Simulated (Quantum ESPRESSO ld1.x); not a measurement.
Results of a calculation; reference values are marked as such.
Task: All-electron atom: the nobelium ion No4+ in [Rn] 5f12. Level of theory: Dirac Kohn-Sham, PBE, spin-unpolarised, spherical densities, point nucleus; open shells are shared between the two j in proportion to 2j + 1 (ld1.x of Quantum ESPRESSO 7.5). Some entries of the table are withheld. Estimate them.

| orbital | occ. | eigenvalue (hartree) | <r^2> (bohr^2) | <1/r> (bohr^-1) |
|---|---|---|---|---|
| 1s1/2 | 2 | -5514.20 | 0.0001916 | 151.4 |
| 2s1/2 | 2 | -1074.05 | 0.002774 | 39.22 |
| 2p1/2 | 2 | -1038.18 | 0.001864 | (1) |
| 2p3/2 | 4 | -799.315 | 0.003020 | (2) |
| 3s1/2 | 2 | -280.891 | 0.01808 | 14.02 |
| 3p1/2 | 2 | -264.760 | 0.01608 | 13.87 |
| 3p3/2 | 4 | -208.238 | 0.02210 | 10.34 |
| 3d3/2 | 4 | -184.129 | 0.01636 | 10.24 |
| 3d5/2 | 6 | -173.475 | 0.01792 | 9.621 |
| 4s1/2 | 2 | -76.9077 | 0.08222 | 5.998 |
| 4p1/2 | 2 | -69.4604 | 0.08104 | 5.870 |
| 4p3/2 | 4 | -53.9782 | 0.1064 | 4.663 |
| 4d3/2 | 4 | (3) | (4) | 4.491 |
| 4d5/2 | 6 | (5) | (6) | 4.271 |
| 4f5/2 | 6 | -24.9089 | 0.09900 | 4.038 |
| 4f7/2 | 8 | -24.1478 | 0.1025 | 3.956 |
| 5s1/2 | 2 | -19.1718 | 0.3325 | 2.730 |
| 5p1/2 | 2 | -16.0763 | 0.3533 | 2.611 |
| 5p3/2 | 4 | -11.9917 | 0.4640 | 2.146 |
| 5d3/2 | 4 | -7.55261 | (7) | 1.930 |
| 5d5/2 | 6 | -6.95159 | (8) | 1.841 |
| 6s1/2 | 2 | -4.04927 | 1.551 | 1.153 |
| 6p1/2 | 2 | -3.09002 | 1.876 | 1.035 |
| 6p3/2 | 4 | -2.39503 | 2.615 | 0.8448 |
| 5f5/2 | 5.14286 | -2.01906 | 1.107 | 1.368 |
| 5f7/2 | 6.85714 | -1.92392 | 1.170 | 1.330 |

Result: 
(1) 2p1/2 <1/r> (bohr^-1): 38.99
(2) 2p3/2 <1/r> (bohr^-1): 25.71
(3) 4d3/2 eigenvalue (hartree): -42.6036
(4) 4d3/2 <r^2> (bohr^2): 0.1031
(5) 4d5/2 eigenvalue (hartree): -39.8959
(6) 4d5/2 <r^2> (bohr^2): 0.1107
(7) 5d3/2 <r^2> (bohr^2): 0.5534
(8) 5d5/2 <r^2> (bohr^2): 0.5976

The calculation behind this took 0.99 s on one thread (processor not recorded).
